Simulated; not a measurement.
Two members of one family (Same ligands, another metal), computed with an electronic-structure code in the gas phase; def2 core potentials for Au, no spin–orbit coupling. Binding counts from free atoms in the multiplicity of their measured ground term, without zero-point energy. Names give formal oxidation states. A dash marks a value that wasn't run or was left out as unsound. The structures are stationary points that may keep the symmetry of their start.

First: Au(pzH)F (singlet, charge 0, PBE-D4/def2-SVP geometry).

Cartesian coordinates in Å:
```
Au -1.902 -1.741 -0.413
N -0.490 -0.362 -0.062
C -0.553 0.825 0.573
C 0.715 1.446 0.568
C 1.552 0.563 -0.110
N 0.791 -0.503 -0.468
H -1.504 1.163 0.996
H 0.985 2.413 1.001
H 2.618 0.611 -0.361
H 1.055 -1.348 -0.977
F -3.267 -3.066 -0.747
```

```tsv
level	HOMO (eV)	LUMO (eV)	gap (eV)	vertical triplet (eV)	binding per atom (eV)
PBE-D4/def2-SVP	-5.43	-2.01	3.42	–	4.47
PBE-D4/def2-TZVP	-5.69	-2.14	3.55	4.03	4.41
PBE-D4/def2-TZVPD	-5.76	-2.19	3.57	–	4.42
r2SCAN-D4/def2-TZVP	-5.93	-2.02	3.92	3.96	4.22
PBE0-D4/def2-SVP	-6.93	-1.16	5.78	–	4.29
```

Metal–donor distances: 1 × N 2.00 Å, 1 × F 1.93 Å.

Second: Cu(pzH)F (singlet, charge 0, PBE-D4/def2-SVP geometry).

Cartesian coordinates in Å:
```
Cu -0.901 -2.293 -0.490
N -0.271 -0.582 -0.170
C -0.588 0.594 -0.758
C 0.150 1.651 -0.184
C 0.943 1.053 0.794
N 0.658 -0.277 0.765
H -1.332 0.614 -1.561
H 0.112 2.713 -0.446
H 1.676 1.466 1.496
H 1.046 -1.027 1.339
F -1.493 -3.912 -0.786
```

Task: Estimate how these quantities change from the first to the second (second minus first).

Result: 
```csv
level,Δ HOMO (eV),Δ LUMO (eV),Δ gap (eV),Δ vertical triplet (eV),Δ binding per atom (eV)
PBE-D4/def2-SVP,1.02,0.21,-0.81,–,0.10
PBE-D4/def2-TZVP,0.70,0.08,-0.62,-0.20,0.07
PBE-D4/def2-TZVPD,0.69,0.07,-0.61,–,0.07
r2SCAN-D4/def2-TZVP,0.80,0.08,-0.72,-0.24,0.08
PBE0-D4/def2-SVP,1.06,0.14,-0.92,–,0.09
```

Metal–donor distances: 1 × N 1.85 Å, 1 × F 1.75 Å.

Time and hardware: 22 timed runs behind this (inputs of 11 atoms) needed 1.7 to 52 s of wall time each (median 8 s), on 4 threads of Intel Xeon at 2.5 GHz or Intel Xeon at 2.7 GHz. For example: PBE-D4/def2-SVP single point (2 runs), 1.7 to 2.8 s each; PBE0-D4/def2-TZVP single point (2 runs), 6 to 9.5 s each; r2SCAN-D4/def2-TZVP single point (4 runs), 6 to 20 s each; PBE-D4/def2-TZVPD single point (4 runs), 7 to 52 s each. The times give a sense of scale, and aren't a controlled comparison. The hosts were shared, and the program was a development build.
